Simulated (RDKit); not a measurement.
Job for RDKit: UFF on H2OSSn (SMILES [OH][Sn][SH]), a point of a torsion scan.

```python
from rdkit import Chem
from rdkit.Chem import AllChem, rdDetermineBonds

blocks = [
'''5

O    -1.45107724    0.36951368   -0.92300276
Sn    0.23934532   -0.60852990   -0.29214173
S     1.47193686   -0.16117870   -2.35852053
H    -2.36088694    0.20147744   -0.69349949
H     0.47290453    0.51614366   -2.89425964
''',
]
mol = None
for b in blocks:
    f = Chem.MolFromXYZBlock(b)
    rdDetermineBonds.DetermineBonds(f, charge=0)
    mol = f if mol is None else Chem.CombineMols(mol, f)
Chem.SanitizeMol(mol)
print(Chem.MolToSmiles(Chem.RemoveHs(mol)))
ff = AllChem.UFFGetMoleculeForceField(mol, vdwThresh=100.0, ignoreInterfragInteractions=False)
e = ff.CalcEnergy()
print(f'UFF energy {e:.6f} kcal/mol')
```

It printed:

```
UFFTYPER: Warning: hybridization set to SP3 for atom 1
[H]/[S+]=[Sn-]\[OH]
UFF energy 105.859514 kcal/mol
```

The run finished, but DetermineBonds assigned a charge-separated double bond, [S+]=[Sn-], in place of the Sn–S single bond of Sn(OH)(SH). UFF takes its terms from the assigned bonds, so the energy belongs to that bonding and can't be trusted for the singly bonded molecule.

Cost: roughly 0.010 core-seconds.
